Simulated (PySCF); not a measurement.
# Unknowns

- structure optimised with PBE0-D3(BJ)/def2-SVP
- J: B3LYP/pcJ-1 (spin–dipole term left out of most H,H and C,H couplings)
- PBE0/pcSseg-1 with gauge-including orbitals
- program: PySCF 2.14
- relativity neglected, one averaged value for each set of equivalent atoms, no solvent, a single conformation

Chemical shifts δ = σref − σ; TMS for 1H (σ = 31.27 ppm), 13C (σ = 184.41 ppm), all at this level. Multiplet labels drop J under 1 Hz and among equivalent protons, and merge close values. Unscaled 3J(H,H) run several per cent high. Acid and N–H amide carbonyl carbons lie up to 10 ppm further downfield in solution (hydrogen bonding). Shifts are as computed. Against solution values, carbons near 30 ppm lie about +2 ppm off and those near 130 ppm about +4 ppm. Of 246 compounds with measured shifts, 49 miss one by over three times the rms of a fit or turn the order of signals round; such compounds aren't used in these exercises. OH and NH positions are gas-phase values without hydrogen bonding to other molecules.

**Question.** C₇H₁₀. 1H NMR (500 MHz, computed): δ 6.27 (m, 2H), 2.63 (m, 2H), 1.61 (m, 2H), 1.27 (d of quint, J = 8.8, 2.1 Hz, 1H), 0.95 (dt, J = 8.8, 1.7 Hz, 1H), 0.91 (m, 2H). 13C{1H} NMR (computed): δ 145.6 (CH), 51.9 (CH2), 44.6 (CH), 27.0 (CH2). Identify the compound.

**Answer.** norbornene (SMILES C1=C[C@H]2CC[C@@H]1C2). The formula gives 3 degrees of unsaturation (2 rings in the answer). 4 carbon signals for 7 carbons: some carbons are equivalent by symmetry or fast rotation. Carbon types of the structure: 4 × CH, 3 × CH2, which accounts for all hydrogens. δC 145.6: alkene CH; the olefinic region. δC 51.9, 27.0: sp3 CH2 in a ring; a saturated carbon with 2 carbon neighbours and no heteroatom attached. δH 6.27: hydrogen on an alkene CH; attached to an sp2 carbon and in the plane of the double bond. δH 2.63: hydrogen on an allylic sp3 CH; allylic position. The protons at 1.27 and 0.95 share a coupling of 8.8 Hz (geminal).

The data come from this structure; uniqueness wasn't tested.

**Question.** C₅H₄O₃. 1H NMR (300 MHz, computed): δ 7.58 (d, J = 2.1 Hz, 1H), 7.33 (d, J = 3.9 Hz, 1H), 6.64 (dd, J = 3.9, 2.1 Hz, 1H), 5.53 (br s, 1H). 13C{1H} NMR (computed): δ 159.8, 151.3, 146.8, 124.6, 117.0. What is it?

**Answer.** SMILES O=C(O)c1ccco1. Rings plus π bonds: 4 (1 ring in the answer). 5 carbon signals for 5 carbons: no two carbons are equivalent. Carbon types of the structure: 2 × C, 3 × CH, leaving 1 H on heteroatoms. δC 159.8: carboxylic acid carbon; it is a carbonyl in resonance with an O or N lone pair, the region of acids, esters and amides. δC 151.3: aromatic CH next to the ring oxygen. δC 146.8: substituted aromatic carbon next to the ring oxygen. δC 124.6, 117.0: aromatic CH. The protons at 7.33 and 6.64 share a coupling of 3.9 Hz (vicinal, an ortho-type coupling).

This is the structure that produced the data.

**Question.** C₄H₈O₂. 1H NMR (400 MHz, computed): δ 3.60 (s, 3H), 2.17 (q, J = 8.5 Hz, 2H), 1.04 (t, J = 8.5 Hz, 3H). 13C{1H} NMR (computed): δ 178.9, 51.7, 28.3, 9.6. Identify the compound.

**Answer.** methyl propanoate (O(C(CC)=O)C). The formula gives 1 degree of unsaturation (no ring in the answer). 4 carbon signals for 4 carbons: no two carbons are equivalent. Carbon types of the structure: 1 × C, 1 × CH2, 2 × CH3, which accounts for all hydrogens. δC 178.9: ester carbonyl carbon; lone-pair donation from the attached heteroatom keeps it upfield of a ketone carbonyl. δC 51.7: methyl carbon bonded to O; deshielded by the electronegative neighbour. δH 3.60: hydrogen on a methyl carbon bonded to O; its carbon carries O, hence the downfield position. δH 2.17: hydrogen on an sp3 CH2 α to a carbonyl; α to C=O. The protons at 1.04 and 2.17 share a coupling of 8.5 Hz (vicinal).

This is the structure that produced the data.

**Question.** C₅H₁₀O. 1H NMR (400 MHz, computed): δ 2.23 (m, 4H), 1.03 (m, 6H). 13C{1H} NMR (computed): δ 213.5 (C), 37.2 (CH2), 8.7 (CH3). What is it?

**Answer.** SMILES CCC(=O)CC. Rings plus π bonds: 1 (no ring in the answer). 3 carbon signals for 5 carbons: some carbons are equivalent by symmetry or fast rotation. Carbon types of the structure: 1 × C, 2 × CH2, 2 × CH3, which accounts for all hydrogens. δC 213.5: ketone carbonyl carbon; low-lying n→π* states of the double bond to the heteroatom give a large paramagnetic term (-282 ppm). δC 37.2: sp3 CH2 α to a carbonyl; α to the electron-withdrawing carbonyl group. δC 8.7: methyl carbon; aliphatic region, no heteroatom directly attached. δH 2.23: hydrogen on an sp3 CH2 α to a carbonyl; α to C=O.

This is the structure that produced the data.

Wall time of the runs with 12 to 17 atoms in the input: PBE0/pcSseg-1 NMR shielding (4 runs), 11 to 19 s each; B3LYP/pcJ-1 indirect spin-spin coupling (4 runs), 22 to 42 s each. They ran on one thread of Intel Xeon at 2.3 GHz (where recorded). Each time covers all that its run computed. Some hosts were shared with other jobs.
